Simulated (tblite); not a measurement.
All values are computed: GFN2-xTB (tblite) harmonic vibrations without scaling, gas phase. Against measured fundamentals such values can be off by several per cent, at times by over 20. Modes of hydrogen on silicon can be 10 to 20 % off. One conformer each. Thermal functions are those of the rigid rotor and harmonic oscillator, without mixing of conformers.

**Question.** Order these by their ideal-gas entropy at 500 K and 1 bar, highest first (J/(mol K)).
A. `FC(Cl)Cl`
B. `c1occc1C=O`
C. `Cc1cnc(F)cp1`
D. `N#C[C@@]1(F)CCC[SiH2][SiH2]1`
E. `CC[Si@]1(C[SiH2][C@H]1C#N)F`
F. `C[S@](=O)C1=C[SiH2]C1([SiH3])[SiH3]`
G. `N#CC1=C2C=CC=CN2N=N1`

**Answer.** F (626.8), E (576.2), D (544.5), G (458.5), C (442.3), B (382.5), A (333.7).

```
                             SMILES  atoms  mass (u)  symmetry number  modes under 300 cm⁻¹  ZPE (kJ/mol)  S translation (J/(mol K))  S rotation  S vibration      S     Cp
C[S@](=O)C1=C[SiH2]C1([SiH3])[SiH3]     21    191.99                1                    11         351.2                      185.2       134.9        306.8  626.8  315.7
       CC[Si@@]1(F)C[SiH2][C@H]1C#N     19    159.03                1                     9         358.7                      182.8       132.3        261.1  576.2  263.6
       N#C[C@@]1(F)CCC[SiH2][SiH2]1     19    159.03                1                     8         350.8                      182.8       131.7        230.0  544.5  263.1
                   N#Cc1nnn2ccccc12     15    144.04                1                     4         265.7                      181.6       130.4        146.4  458.5  205.9
                       Cc1cnc(F)cp1     13    129.01                1                     4         233.7                      180.2       126.0        136.1  442.3  176.7
                         O=Cc1ccoc1     11     96.02                1                     3         201.8                      176.5       118.9         87.1  382.5  143.2
                           FC(Cl)Cl      5    101.94                1                     1          51.5                      177.3       116.1         40.4  333.7   80.0
```

Entropies and Cp are for 500 K and 1 bar.

Time and hardware: 4 of the runs behind this (GFN2-xTB harmonic vibrations; inputs of 13 to 21 atoms) needed 0.36 to 3.1 s of wall time each, on one thread of various Arm Neoverse and Intel Xeon processors. The hosts were shared, so the times are rough.
